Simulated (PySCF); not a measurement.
## A survey of $^{29}$Si NMR shifts

No relativistic terms, one conformer, equivalent nuclei averaged, no solvent model. Geometry from GFN2-xTB; NMR shieldings at PBE0/pcSseg-1/GIAO; PySCF 2.14.0 with density-fitted response routines.

Shieldings were converted by a linear fit to measured shifts: $^{29}$Si (scatter 8.9 ppm rms, 25.8 ppm with the 6 outliers that the fit left out vs TMS, solution or neat liquid). Occasional misses reach two or three times the rms, and more in compound classes unlike the fitted ones.

Problem. Give the $^{29}$Si shifts of `CN[Si@H]([SiH3])[SiH2][SiH3]`, `Cl[C@@H]1C=CO[SiH2]1`, `c1coc([SiH]2CC2)c1`, `[SiH3][SiH2][SiH2][SiH3]`, `C=CC(=O)[SiH2]N([SiH3])[SiH3]`, `C=N[SiH2][Si@@H](C#N)OC`, `C=NCO[Si@H]([SiH3])C#N`.

Solution. 
| compound | environment | δ (ppm) |
| --- | --- | --- |
| [CH3:1][NH:2][Si@H:3]([SiH3:4])[SiH2:5][SiH3:6] | Si3: silicon bonded to N, 2 Si, H | -46.1 |
| [CH3:1][NH:2][Si@H:3]([SiH3:4])[SiH2:5][SiH3:6] | Si4: silicon bonded to Si, 3 H | -103.8 |
| [CH3:1][NH:2][Si@H:3]([SiH3:4])[SiH2:5][SiH3:6] | Si6: silicon bonded to Si, 3 H | -109.1 |
| [CH3:1][NH:2][Si@H:3]([SiH3:4])[SiH2:5][SiH3:6] | Si5: silicon bonded to 2 Si, 2 H | -116.1 |
| Cl[C@@H]1C=CO[SiH2]1 | silicon bonded to C, O, 2 H, in a 5-membered ring | -1.2 |
| c1coc([SiH]2CC2)c1 | silicon bonded to 3 C, H, in a 3-membered ring | -118.2 |
| [SiH3:1][SiH2:2][SiH2:3][SiH3:4] | Si1/4: silicon bonded to Si, 3 H (×2) | -103.3 |
| [SiH3:1][SiH2:2][SiH2:3][SiH3:4] | Si2/3: silicon bonded to 2 Si, 2 H (×2) | -111.9 |
| [CH2:1]=[CH:2][C:3](=[O:4])[SiH2:5][N:6]([SiH3:7])[SiH3:8] | Si7/8: silicon bonded to N, 3 H (×2) | -51.2 |
| [CH2:1]=[CH:2][C:3](=[O:4])[SiH2:5][N:6]([SiH3:7])[SiH3:8] | Si5: silicon bonded to C, N, 2 H | -53.3 |
| [CH2:1]=[N:2][SiH2:3][Si@@H:4]([C:5]#[N:6])[O:7][CH3:8] | Si4: silicon bonded to C, O, Si, H | -42.4 |
| [CH2:1]=[N:2][SiH2:3][Si@@H:4]([C:5]#[N:6])[O:7][CH3:8] | Si3: silicon bonded to N, Si, 2 H | -53.0 |
| [CH2:1]=[N:2][CH2:3][O:4][Si@H:5]([SiH3:6])[C:7]#[N:8] | Si5: silicon bonded to C, O, Si, H | -44.9 |
| [CH2:1]=[N:2][CH2:3][O:4][Si@H:5]([SiH3:6])[C:7]#[N:8] | Si6: silicon bonded to Si, 3 H | -98.9 |

Time and hardware: 7 timed runs behind this (PBE0/pcSseg-1 NMR shielding; inputs of 11 to 19 atoms) needed 16 to 70 s of wall time each (median 47 s), on one thread of Arm Neoverse N1 or Arm Neoverse V1 (where recorded). Some hosts were shared, so the times are rough.
